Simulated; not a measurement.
Starting geometry of a relaxation: [H9Si4]+ (intended: bonds 9 H–Si, 3 Si–Si), torsions set: Si1-Si2-Si3-H8 = 0 deg, Si1-Si2-Si4-H11 = 60 deg.

```xyz
13

Si    -0.6479     2.2598    -0.0397
Si    -0.0218    -0.0440    -0.0042
Si     2.2889    -0.5165     0.3614
Si    -1.6488    -1.7564    -0.3394
H      0.0110     2.8513    -1.2033
H     -0.1602     2.8496     1.2095
H     -2.1022     2.3907    -0.1411
H      2.9762     0.7698     0.5119
H      2.8294    -1.2652    -0.7733
H      2.3550    -1.3037     1.5940
H     -2.2693    -1.5888    -1.6562
H     -2.6330    -1.5903     0.7278
H     -0.9771    -3.0566    -0.2478
```
Charge +1, spin multiplicity 1.

Method: B3LYP (VWN5)/def2-TZVP, restricted.

After 8 energy evaluations the energy has fallen by 1.77 kcal/mol and the intended bonds are there. The end point (C1): probably a shallow saddle point (32i cm⁻¹, 29i cm⁻¹; another run reaches a lower structure with the same bonds). The set torsions now read -1, 58°.

Final geometry:
Distances (Å): Si1–Si2 2.378, Si1–H5 1.481, Si1–H6 1.478, Si1–H7 1.474, Si2–Si3 2.378, Si2–Si4 2.378, Si3–H8 1.474, Si3–H9 1.479, Si3–H10 1.480, Si4–H11 1.480, Si4–H12 1.479, Si4–H13 1.474; angles (°): Si2–Si1–H5 102.8, Si2–Si1–H6 104.7, Si2–Si1–H7 109.5, H5–Si1–H6 112.0, H5–Si1–H7 113.2, H6–Si1–H7 113.6, Si1–Si2–Si3 120.2, Si1–Si2–Si4 119.9, Si3–Si2–Si4 119.9, Si2–Si3–H8 109.5, Si2–Si3–H9 104.1, Si2–Si3–H10 103.4, H8–Si3–H9 113.5, H8–Si3–H10 113.4, H9–Si3–H10 112.0, Si2–Si4–H11 103.7, Si2–Si4–H12 103.8, Si2–Si4–H13 109.5, H11–Si4–H12 112.0, H11–Si4–H13 113.4, H12–Si4–H13 113.5.

Bonds are judged by distance (1.2 times the sum of covalent radii, 1.32 for bridging hydrogen, 1.5 where pieces are held stiffly; atoms across a flat four-ring of two O, N, S or halogen bridges, and doubly bridged s-block atoms, are not joined).
